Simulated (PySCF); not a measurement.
The numbers below are computed, except where a source is named.
# CH9Ge3

CH9Ge3 is a small molecule (built as: Ge site whose three back bonds go to CH3, GeH3, GeH3), neutral, doublet. The structure, one conformer, was relaxed in the gas phase by PBE0-D3(BJ)/def2-SVP. No frequency run checks that it is a minimum.

SMILES: [CH3][Ge]([GeH3])[GeH3]

```csv
atom,x (Å),y (Å),z (Å)
Ge1,-0.304,0.218,0.611
C2,-1.565,1.228,-0.518
Ge3,-0.501,-2.178,0.265
Ge4,1.975,1.015,0.358
H5,-1.329,1.061,-1.581
H6,-1.491,2.304,-0.305
H7,-2.596,0.897,-0.330
H8,-0.423,-2.548,-1.234
H9,0.636,-2.906,1.006
H10,-1.849,-2.693,0.809
H11,2.463,0.917,-1.106
H12,2.076,2.491,0.793
H13,2.919,0.177,1.240
```

EPR values by unrestricted B3LYP, IGLO-III on C, def2-TZVP-core on Ge, pcH-1 on H (-core: s and p functions uncontracted, three tight s functions added).

(1) Predict g and the largest hyperfine couplings. Where does the spin sit?

(2) How do the isotropic couplings move with BHandHLYP?

## Answers

(1) g = 2.0016, 2.0227, 2.0312. The spin sits on Ge1 (87 %, bonded to 1 C + 2 Ge) by Mulliken populations.
```json
{"atom": "Ge1", "isotope": "73Ge", "isotropic (MHz)": "-146.3", "dipolar, principal values (MHz)": "-64.5, 32.1, 32.4"}
{"atom": "H11", "isotope": "1H", "isotropic (MHz)": "79.2", "dipolar, principal values (MHz)": "-1.7, -0.5, 2.3"}
{"atom": "H8", "isotope": "1H", "isotropic (MHz)": "75.2", "dipolar, principal values (MHz)": "-1.7, -0.5, 2.3"}
{"atom": "H5", "isotope": "1H", "isotropic (MHz)": "60.9", "dipolar, principal values (MHz)": "-3.9, 1.1, 2.9"}
{"atom": "Ge4", "isotope": "73Ge", "isotropic (MHz)": "-13.6", "dipolar, principal values (MHz)": "-4.0, 1.4, 2.6"}
{"atom": "Ge3", "isotope": "73Ge", "isotropic (MHz)": "-13.5", "dipolar, principal values (MHz)": "-4.0, 1.4, 2.5"}
```

(2) Ge1 -146.3 to -163.4 MHz, H11 79.2 to 75.8 MHz, H8 75.2 to 72.0 MHz, H5 60.9 to 59.2 MHz.

Hyperfine couplings lack scalar relativity, which matters from Cu on.

The 2 runs behind this took 18 min in all, one thread each of Arm Neoverse V1 on a shared host, launched as `OMP_NUM_THREADS=1 python cluster_run.py task.json out`.
